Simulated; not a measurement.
Th V, 86 electrons, occupied as [Rn] (the NIST ground configuration).

All-electron calculation, scalar-relativistic Kohn-Sham, SCAN, spin-polarised, spherical densities, finite nucleus; meta-GGA in the generalised Kohn-Sham scheme; Fermi nuclear charge, rms radius 5.7848 fm. Program: a radial shooting solver on a logarithmic mesh with Libxc functionals.

Energy parts (eV):
part                       energy
total                  -719336.56
kinetic                 837626.50
electron-nucleus      -1810363.55
Hartree                 265753.90
exchange-correlation    -12353.41

Orbitals (lengths in bohr, moments of r in powers of bohr; <r^-3> diverges for s and p1/2):
orbital  occ.  eigenvalue (eV)  <r^-3>       <r^4>      <r>   <1/r>
1s          2        -110065.2       -   2.203e-07  0.01410   117.9
2s          2        -20473.50       -  0.00003045  0.05920   27.81
2p          6        -17145.02   43310  0.00002716  0.05486   23.49
3s          2        -5172.257       -    0.001075   0.1526   10.27
3p          6        -4238.639   10420    0.001264   0.1564   9.050
3d         10        -3396.579    1178   0.0009775   0.1423   8.409
4s          2        -1333.529       -     0.02200   0.3316   4.468
4p          6        -1027.008    2705     0.03024   0.3560   3.958
4d         10        -707.0131   277.9     0.03858   0.3705   3.572
4f         14        -365.7047   61.12     0.04691   0.3703   3.220
5s          2        -320.1806       -      0.4166   0.6985   1.986
5p          6        -226.9690   614.1      0.6821   0.7845   1.723
5d         10        -125.2848   51.12       1.452   0.9276   1.423
6s          2         -79.2415       -       9.488    1.527  0.8592
6p          6         -55.6189   111.1       18.70    1.805  0.7136

The highest occupied level is 6p at -55.619 eV. The density falls to 0.001 e/bohr^3 at r = 3.48 bohr.

The run behind this took 0.39 s of wall time on one thread (processor not recorded).
